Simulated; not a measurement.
A made-up structure of COSSe, closed shell:

```xyz
4
angstrom
S -2.4744 -0.0001 -1.0879
C -0.1019 -0.0040 0.2581
O -0.7860 0.0370 -0.8193
Se 1.1079 0.0064 -1.2702
```

It is relaxed with PBE-D4/def2-SVP and then PBE0-D4/def2-TZVP. Atoms count as bonded within 1.22 times the sum of their covalent radii (H–H: 0.88 Å). The end point is not checked to be a true minimum.

(1) Does its bonding change? (Judge from chemistry; the calculation decides.)

Results:

(1) The calculation gives: Yes. Formed: none; broken: O3–Se4.

Where it ends: The first stage lowers the energy by 3.58 eV in 11 steps. It ends as COSSe ([S][O][C][Se]):
```
4
angstrom
S -2.8641 0.0193 -0.7413
C 0.0278 0.0077 -0.7269
O -1.1382 0.0229 -0.7341
Se 1.7202 -0.0107 -0.7169
```

Labels in which every atom is bracketed show which atoms are joined, not bond orders.

For scale, one of the runs: PBE0-D4/def2-TZVP relaxation, 147 basis functions, launched by `dft run in.yaml --threads 2 --pin off --events-out ev --progress --plain --max-ram 4352MiB`. Hardware: 2 CPU threads of an Arm Neoverse V2, shared host. Wall time about 23 s.
